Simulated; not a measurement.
The input (input.yaml):

```yaml
crystal:
  periodic: [false, false, false]
  atoms:
    - { symbol: B, position_ang: [-1.17857, 0.80644, -0.66913] }
    - { symbol: "N", position_ang: [0.01473, 0.63995, 0.00334] }
    - { symbol: C, position_ang: [0.45875, -0.529, 0.71697] }
    - { symbol: O, position_ang: [1.57225, -1.13031, 0.10955] }
    - { symbol: H, position_ang: [-1.3728, 1.81371, -1.2313] }
    - { symbol: H, position_ang: [-1.96125, -0.06577, -0.6545] }
    - { symbol: H, position_ang: [0.72211, 1.3614, -0.00277] }
    - { symbol: H, position_ang: [-0.38221, -1.23203, 0.78562] }
    - { symbol: H, position_ang: [0.79477, -0.2658, 1.72758] }
    - { symbol: H, position_ang: [1.33223, -1.39858, -0.78535] }
basis:
  gaussian: { orbitals: "6-31G" }
hamiltonian:
  xc: pbe0
  dispersion: d4
relax:
  f_tol: 0.02
  max_steps: 50
output:
  orbitals: {}
```

Command:

```bash
$ dft run input.yaml --threads 1 --pin off --max-ram 2048MiB --backend cpu --events-out ev --progress --plain --runs-dir out
```

Hardware: 1 thread of Intel(R) Xeon(R) Processor @ 2.50GHz (Skylake/Cascade Lake), on a shared host.

Task: Roughly how long does this run take, and how much memory?

Result: 36 s, with a peak of 0.16 GiB, for 6 ionic steps.
